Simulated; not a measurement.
Results at the PBE0-D4/def2-TZVP geometry: HOMO–LUMO gap (PBE0/def2-TZVPP) 6.18 eV; LUMO energy (B3LYP/def2-TZVPP) -1.28 eV; HOMO–LUMO gap (PBE/def2-TZVPP) 3.94 eV.

Each molecule was computed in one conformer, which needn't be the lowest.

(1) Which molecule gave them?
A. `C[N](C)[InH][OH]`
B. `[NH2][In]([NH2])[SH]`
C. `[F][In]([F])[O]CC(F)(F)F`
D. `C[CH2][In]([OH])[OH]`

Answers

(1) B. The others give `C[CH2][In]([OH])[OH]`: 7.05, -1.31, 4.54; `C[N](C)[InH][OH]`: 5.15, -1.07, 3.31; `[F][In]([F])[O]CC(F)(F)F`: 6.29, -3.06, 3.67.

B3LYP here is the variant with VWN-RPA as its local correlation; programs differ in this.

Wall times of runs on species here: PBE0-D4/def2-TZVP vibrational analysis (4 runs), 60 s to 3.6 min each. They ran on 2 to 4 threads of AMD EPYC 7R13 or Arm Neoverse V1 (where recorded), plus one NVIDIA H100 GPU for 2 of the runs. Some shared hosts and GPUs; development build.
